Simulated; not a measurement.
Species: Gd V. Configuration: [Xe] 4f6. Calculated with a radial shooting solver on a logarithmic mesh with Libxc functionals: scalar-relativistic Kohn-Sham, LDA (Slater exchange, Perdew-Wang correlation), spin-polarised, spherical densities, finite nucleus; open shells are filled with parallel spins first (spin-orbit coupling, left out, can overturn this in heavy ions); Fermi nuclear charge, rms radius 5.1569 fm.

Normalised radial functions P(r) = r R(r), r in bohr:

| r | 5s down | 5p up |
|---|---|---|
| 0.002365 | 0.0872 | 0.0046 |
| 0.003129 | 0.1056 | 0.0074 |
| 0.004107 | 0.1247 | 0.0117 |
| 0.005434 | 0.1440 | 0.0186 |
| 0.007132 | 0.1595 | 0.0291 |
| 0.009437 | 0.1672 | 0.0453 |
| 0.01239 | 0.1600 | 0.0683 |
| 0.01639 | 0.1293 | 0.1010 |
| 0.02151 | 0.0694 | 0.1416 |
| 0.02846 | -0.0246 | 0.1883 |
| 0.03766 | -0.1390 | 0.2281 |
| 0.04943 | -0.2356 | 0.2386 |
| 0.06541 | -0.2625 | 0.1901 |
| 0.08585 | -0.1633 | 0.0633 |
| 0.1136 | 0.0691 | -0.1335 |
| 0.1491 | 0.3127 | -0.3064 |
| 0.1973 | 0.3707 | -0.3235 |
| 0.259 | 0.1017 | -0.0933 |
| 0.3426 | -0.3595 | 0.2948 |
| 0.4497 | -0.5664 | 0.5141 |
| 0.595 | -0.2184 | 0.3014 |
| 0.781 | 0.4650 | -0.2583 |
| 1.033 | 0.9810 | -0.8046 |
| 1.367 | 0.9797 | -0.9669 |
| 1.795 | 0.6238 | -0.7412 |
| 2.375 | 0.2488 | -0.3727 |
| 3.117 | 0.0609 | -0.1212 |
| 4.124 | 0.0074 | -0.0214 |

5s down: eigenvalue -89.890 eV, 4 radial nodes at r = 0.0267, 0.106, 0.276, 0.653 bohr, <r> = 1.30 bohr, 90 % of the charge inside 1.86 bohr. 5p up: eigenvalue -68.221 eV, 3 radial nodes at r = 0.0946, 0.278, 0.696 bohr, <r> = 1.46 bohr, 90 % of the charge inside 2.11 bohr.

Time and hardware: the calculation behind this took 0.29 s (wall time) on one thread (processor not recorded).
